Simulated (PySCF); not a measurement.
C₄F₅ (SMILES F[C](F)C#CC(F)(F)F), doublet (typed; the unrestricted solution is spin-contaminated), at a GFN2-xTB geometry; CCSD/STO-3G in PySCF.

This input is right and runs as meant.

Here is a job for PySCF.
```python
from pyscf import gto, scf, cc

mol = gto.Mole()
mol.atom = '''
F 
C  1 1.318708
F  2 1.318745 1 112.159184
C  2 1.353869 1 123.934404 3 179.835841
C  4 1.221062 3 152.428731 2 179.221494
C  5 1.453265 1 161.566386 2 178.283863
F  6 1.338347 5 111.489099 1 8.113031
F  6 1.341868 7 107.192359 5 -122.996480
F  6 1.343224 7 107.024554 8 -113.935107
'''
mol.basis = 'sto-3g'
mol.charge = 0
mol.spin = 1
mol.verbose = 4
mol.build()

mf = scf.UHF(mol)
mf.kernel()

mycc = cc.CCSD(mf)
mycc.kernel()
print('E(CCSD) = %.10f' % mycc.e_tot)
```

It converges to -640.04277 Eh.

Edit:
```diff
 mf = scf.UHF(mol)
-mf.kernel()
```

Q: Predict the outcome of the edited job.

A: The SCF wasn't run ahead of the correlated step. The program accepts it and gives the same energy as the correct input, -640.04277 Eh, so here the slip does no harm.

Edit:
```diff
 mol.basis = 'sto-3g'
-mol.charge = 0
+mol.charge = 1
 mol.spin = 1
```

Q: What does the program do after this edit?

A: The charge was typed as 1. The program stops before any SCF cycle: `RuntimeError: Electron number 68 and spin 1 are not consistent`.

Edit:
```diff
 mol.spin = 1
+mol.max_memory = 4
 mol.build()
```

Q: Predict the outcome of the edited job.

A: max_memory was typed in GB, but PySCF reads MB. The program accepts it and gives the same energy as the correct input, -640.04277 Eh, so here the slip does no harm.
